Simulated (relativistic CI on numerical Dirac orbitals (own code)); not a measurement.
## Electric-dipole transitions in Hs⁸²⁺

These numbers are calculated, not measured: Dirac-Coulomb-Breit CI, separate exchange-only KLI orbitals for each configuration, a model potential for QED, unscaled Slater integrals (own radial code, finite nucleus).

Configurations in the expansion (outside the closed core [Ne]): 3s2 3p6 3d8, 3s2 3p5 3d9, 3s2 3p4 3d10, 3s 3p6 3d9, 3p6 3d10, 3s 3p5 3d10, 3s2 3p6 3d7 4s, 3s2 3p6 3d7 4p, 3s2 3p6 3d7 4d, 3s2 3p4 3d9 4s, 3s2 3p5 3d8 4s, 3s2 3p6 3d7 4f, 3s2 3p4 3d9 4p, 3s2 3p6 3d6 4s2, 3s2 3p5 3d8 4p, 3s2 3p4 3d9 4d, 3s2 3p6 3d6 4s 4p, 3s 3p5 3d9 4s, 3s2 3p5 3d8 4d, 3s2 3p6 3d6 4s 4d, 3s2 3p6 3d7 5s, 3s2 3p6 3d6 4p2, 3s2 3p5 3d7 4s2, 3s2 3p5 3d8 4f, 3s 3p5 3d9 4p, 3s2 3p6 3d7 5p, 3s 3p6 3d8 4s, 3s2 3p6 3d6 4p 4d, 3s2 3p6 3d7 5d, 3s2 3p5 3d7 4s 4p, 3s 3p5 3d9 4d, 3s2 3p6 3d7 5f, 3s2 3p6 3d7 5g, 3s 3p6 3d8 4p, 3p6 3d9 4s, 3s2 3p4 3d8 4s2. Levels of other configurations are missing.

```tsv
λ vac (nm)	Lower	Upper	A (s⁻¹)	E lower (eV)	E upper (eV)
0.22006	3s2 3p6 3d8 3F_4 [1]	3s2 3p6 3d7 4f 3G°_5 [342]	1.33e+15	0.00	5634.17
0.22043	3s2 3p6 3d8 1D_2 [2]	3s2 3p6 3d7 4f 3D°_3 [343]	1.50e+15	15.80	5640.49
0.22059	3s2 3p6 3d8 3F_4 [1]	3s2 3p6 3d7 4f 3F°_4 [338]	6.33e+14	0.00	5620.65
0.22075	3s2 3p6 3d8 3F_4 [1]	3s2 3p6 3d7 4f 3G°_5 [337]	3.46e+14	0.00	5616.52
0.22104	3s2 3p6 3d8 1D_2 [2]	3s2 3p6 3d7 4f 1D°_2 [341]	6.25e+14	15.80	5624.93
0.22107	3s2 3p6 3d8 3F_4 [1]	3s2 3p6 3d7 4f 3F°_4 [332]	6.20e+14	0.00	5608.36
0.22119	3s2 3p6 3d8 1S_0 [3]	3s2 3p6 3d7 4f 3D°_1 [345]	1.26e+15	51.76	5657.08
0.22145	3s2 3p6 3d8 1D_2 [2]	3s2 3p6 3d7 4f 3D°_2 [336]	3.56e+14	15.80	5614.63
0.22160	3s2 3p6 3d8 1D_2 [2]	3s2 3p6 3d7 4f 3P°_1 [333]	8.70e+14	15.80	5610.77
0.22182	3s2 3p6 3d8 3F_4 [1]	3s2 3p6 3d7 4f 3D°_3 [326]	4.68e+14	0.00	5589.48
0.25318	3s2 3p6 3d8 3F_4 [1]	3s2 3p6 3d7 4p 3D°_3 [117]	8.65e+13	0.00	4897.00
0.25409	3s2 3p6 3d8 3F_2 [8]	3s2 3p6 3d7 4p 3G°_3 [361]	2.32e+14	817.04	5696.52
0.25413	3s2 3p6 3d8 3F_3 [4]	3s2 3p5 3d8 4s 3D°_2 [178]	1.80e+14	402.67	5281.36
0.25454	3s2 3p6 3d8 1G_4 [6]	3s2 3p6 3d7 4p 1G°_4 [193]	2.00e+14	424.38	5295.31
0.25462	3s2 3p6 3d8 3F_4 [1]	3s2 3p5 3d8 4s 3F°_4 [97]	2.22e+14	0.00	4869.41
0.25473	3s2 3p6 3d8 3F_3 [4]	3s2 3p5 3d8 4s 3F°_3 [169]	1.24e+14	402.67	5269.94
0.25475	3s2 3p6 3d8 1G_4 [6]	3s2 3p6 3d7 4p 1H°_5 [189]	1.79e+14	424.38	5291.34
0.25487	3s2 3p6 3d8 3F_3 [4]	3s2 3p5 3d8 4s 3G°_4 [168]	1.98e+14	402.67	5267.18
0.25526	3s2 3p6 3d8 3F_4 [1]	3s2 3p5 3d8 4s 5F°_5 [94]	6.77e+13	0.00	4857.26
0.25532	3s2 3p6 3d8 1D_2 [2]	3s2 3p6 3d7 4p 3D°_3 [101]	1.40e+14	15.80	4871.88
0.25544	3s2 3p6 3d8 3F_4 [1]	3s2 3p5 3d8 4s 3G°_5 [93]	1.39e+14	0.00	4853.75
0.27689	3s2 3p6 3d8 3F_4 [1]	3s2 3p6 3d7 4p 3G°_5 [69]	7.07e+13	0.00	4477.70
0.27772	3s2 3p6 3d8 3F_4 [1]	3s2 3p6 3d7 4p 5D°_4 [63]	5.65e+13	0.00	4464.34
0.42945	3s2 3p6 3d8 3F_3 [4]	3s2 3p5 3d9 3F°_3 [21]	4.15e+13	402.67	3289.69
0.43078	3s2 3p5 3d9 3F°_3 [16]	3s2 3p4 3d10 1D_2 [57]	1.51e+14	1453.72	4331.87
0.43271	3s2 3p6 3d8 1G_4 [6]	3s2 3p5 3d9 3F°_3 [21]	1.05e+14	424.38	3289.69
0.45877	3s2 3p5 3d9 3F°_4 [10]	3s 3p6 3d9 3D_3 [24]	1.12e+14	1012.40	3714.91
1.1256	3s2 3p6 3d7 4p 3F°_4 [32]	3s2 3p6 3d7 4d 3D_3 [157]	3.43e+13	4046.62	5148.07
1.1459	3s2 3p6 3d7 4p 3G°_5 [33]	3s2 3p6 3d7 4d 3G_5 [155]	1.69e+13	4048.76	5130.70
1.1467	3s2 3p6 3d7 4p 3D°_2 [35]	3s2 3p6 3d7 4d 3F_3 [158]	2.31e+13	4071.12	5152.33
1.1486	3s2 3p6 3d7 4p 3F°_3 [37]	3s2 3p6 3d7 4d 3G_4 [162]	2.20e+13	4085.18	5164.61
1.1522	3s2 3p6 3d7 4p 3G°_5 [33]	3s2 3p6 3d7 4d 3H_6 [154]	2.03e+13	4048.76	5124.80
1.1531	3s2 3p6 3d7 4p 3I°_5 [62]	3s2 3p6 3d7 4d 3K_6 [285]	1.96e+13	4461.40	5536.63
1.1567	3s2 3p6 3d7 4s 3F_4 [27]	3s2 3p5 3d8 4s 3D°_3 [129]	1.79e+13	3865.70	4937.61
1.1569	3s2 3p6 3d7 4p 3I°_6 [67]	3s2 3p6 3d7 4d 3K_7 [292]	1.97e+13	4473.06	5544.75
1.1577	3s2 3p6 3d7 4s 5F_5 [26]	3s2 3p5 3d8 4s 3F°_4 [125]	1.33e+13	3859.31	4930.28
1.1737	3s2 3p6 3d7 4s 1H_5 [48]	3s2 3p5 3d8 4s 1G°_4 [237]	2.28e+13	4290.42	5346.77
1.1749	3s2 3p6 3d8 3F_4 [1]	3s2 3p5 3d9 3D°_3 [12]	1.03e+13	0.00	1055.30
1.1985	3s2 3p6 3d7 4s 5F_5 [26]	3s2 3p5 3d8 4s 5F°_5 [116]	1.73e+13	3859.31	4893.77
1.2045	3s2 3p6 3d8 1G_4 [6]	3s2 3p5 3d9 3F°_3 [16]	6.35e+12	424.38	1453.72
1.2070	3s2 3p6 3d7 4s 3H_6 [46]	3s2 3p6 3d7 4p 3H°_6 [211]	1.40e+13	4286.43	5313.63
1.2204	3s2 3p6 3d7 4s 5F_5 [26]	3s2 3p6 3d7 4p 5G°_6 [104]	1.83e+13	3859.31	4875.26
1.2207	3s2 3p6 3d7 4s 5F_5 [42]	3s2 3p6 3d7 4p 5G°_6 [186]	1.43e+13	4273.84	5289.51
1.2222	3s2 3p6 3d7 4s 5F_4 [40]	3s2 3p6 3d7 4p 5G°_5 [177]	1.64e+13	4265.86	5280.25
1.2262	3s2 3p6 3d7 4s 3H_6 [46]	3s2 3p6 3d7 4p 3I°_7 [196]	1.77e+13	4286.43	5297.52
```

Terms are leading LS components. Brackets give the number of a level in order of energy, since labels repeat. The list gives strong lines, with weight on those to low levels, without lines whose two gauges differ by over a factor of 2.5, among the lowest 400 of 7894 levels, so that lines to higher ones, which can be the strongest, are missing. Levels whose partners in the same complex of configurations lie outside the list can be far off, and so can their lines. Rates are taken at the computed energies, electric ones in the length gauge.

At this charge energies of transitions that change n are usually good to better than 1 %, and those within a shell (Δn = 0) to a few per cent.

LS names give the leading component of a level, which can be under half, so a name can repeat, a term be missing and a line seem to break the LS rules.

The calculation behind this took 11 s (wall time) on one thread (processor not recorded).
